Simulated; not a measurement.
Am0.375+, 94.625 electrons, occupied as [Rn] 5f(up 6.625, down 0) 7s2 (fractional occupations, a model configuration). All-electron calculation, scalar-relativistic Kohn-Sham, PBE, spin-polarised, spherical densities, point nucleus. Program: a radial shooting solver on a logarithmic mesh with Libxc functionals.

Radial electron density D(r) = 4 pi r^2 rho(r):

```
   r/bohr * D(r) (the largest magnitude, 183, reaches the edge; | marks zero)
0.0007287 |    *
 0.001004 |       *
 0.001382 |           *
 0.001903 |                *
 0.002621 |                      *
 0.003609 |                             *
 0.004971 |                                    *
 0.006845 |                                        *
 0.009427 |                                        *
  0.01298 |                                     *
  0.01788 |                                    *
  0.02462 |                                          *
   0.0339 |                                                     *
  0.04669 |                                                      *
   0.0643 |                                             *
  0.08926 |                                                *
   0.1229 |                                                     *
   0.1693 |                                     *
   0.2331 |                                    *
    0.321 |                                    *
   0.4421 |                  *
   0.6088 |            *
   0.8384 |         *
    1.155 |    *
     1.59 |  *
     2.19 |*
    3.016 *
    4.153 *
    5.719 *
    7.876 *
    10.85 *
```

D(r) has 4 maxima, at r = 0.00803, 0.0404, 0.113, 0.278 bohr, and minima at 0.0164, 0.0713, 0.199 bohr, inside which lie 1.83, 10.80, 30.14 electrons.

The run behind this took 0.4 s of wall time on one thread (processor not recorded).
